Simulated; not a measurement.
Valence configurations of Db2+ (all share [Rn]). Method: scalar-relativistic Kohn-Sham, PBEsol, spin-polarised, spherical densities, point nucleus; open shells are filled with parallel spins first (spin-orbit coupling, left out, can overturn this in heavy ions); computed with a radial shooting solver on a logarithmic mesh with Libxc functionals. Energies are relative to 5f14 6d2 7s1; eigenvalues in eV for spin up.

valence               E (eV)  moment (Bohr magnetons)    e(5f)    e(6d)    e(7p)    e(7s)
5f14 6d1 7s2          -0.479                        1  -42.946  -20.203        -  -21.902
5f14 6d1.5 7s1.5      -0.086                        2  -42.001  -19.872        -  -21.796
5f14 6d2 7s1           0.000                        3  -41.049  -19.510        -  -21.635
5f14 6d3               2.226                        3  -39.257  -18.394        -        -
5f14 6d1 7s1 7p1       6.738                        3  -44.785  -21.972  -14.797  -23.572
5f13.5 6d2 7s1 7p0.5  14.681                        4  -45.941  -21.649  -14.248  -23.116
5f13.5 6d1 7s2 7p0.5  15.163                        2  -47.964  -22.437  -14.492  -23.455
5f13 6d3 7s1          23.070                        5  -47.050  -21.204        -  -22.557
5f13 6d2 7s2          23.945                        3  -49.094  -22.067        -  -22.939
5f13 6d2 7s1 7p1      31.133                        5  -50.887  -23.789  -15.219  -24.541

NIST lists [Rn] 5f14 6d2 7s1 as the ground configuration; this level of theory puts 5f14 6d1 7s2 lower, by 0.479 eV. The energies are those of spherical high-spin densities, not of single terms.

Time and hardware: 10 timed runs behind this took 0.44 to 0.48 s of wall time each (median 0.46 s), on one thread (processor not recorded).
